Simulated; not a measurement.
Input (revPBE/def2-TZVPD):

Input:
```yaml
crystal:
  periodic: [false, false, false]
  atoms:
    - {symbol: Sr, position_ang: [-0.00000000, -0.00000000, -0.42582728]}
    - {symbol: O, position_ang: [0.00000000, 0.00000000, 1.69169827]}
    - {symbol: H, position_ang: [0.00000000, 0.00000000, 2.64785055]}
basis:
  gaussian:
    orbitals: def2-TZVPD
hamiltonian:
  xc: {name: revPBE}
magnetization: {spin_polarized: true, initial_magnetization: 1}
output: {forces: true}
```

End of the output:

```
integrals: 0.02 GiB planned
548 factors; their error is unknown
mean field: 0.21 GiB planned
mean field evaluation 1: about -2890.4490 eV, gradient 5.4e1 eV
mean field evaluation 2: about -2679.0215 eV, gradient 1.5e2 eV
mean field evaluation 4: about -2900.2678 eV, gradient 1.0e1 eV
mean field evaluation 8: about -2900.9302 eV, gradient 1.2e-1 eV
mean field evaluation 16: about -2900.9273 eV, gradient 1.5e-5 eV
mean field -2900.92726870 eV, -106.6071108054 hartree, gradient 1.5e-5 eV, S^2 0.750198; 0 other end points of the search recorded, 0 dependent functions left out
the calculation of the forces begins
reference -2900.92732428 eV, -106.6071128480 hartree; 10, 9 occupied and 72, 73 virtual orbitals, 548 factors
Total energy: -2900.92732428 eV, -106.6071128480 hartree
Atom 0 at    -0.000000    -0.000000    -0.425827 Å, force     0.000000    -0.000000    -0.074623 eV/Å
Atom 1 at     0.000000     0.000000     1.691698 Å, force    -0.000000     0.000000    -0.397923 eV/Å
Atom 2 at     0.000000     0.000000     2.647851 Å, force     0.000000    -0.000000     0.472546 eV/Å
Dipole moment:     0.000000    -0.000000    -0.283189 e Å
```
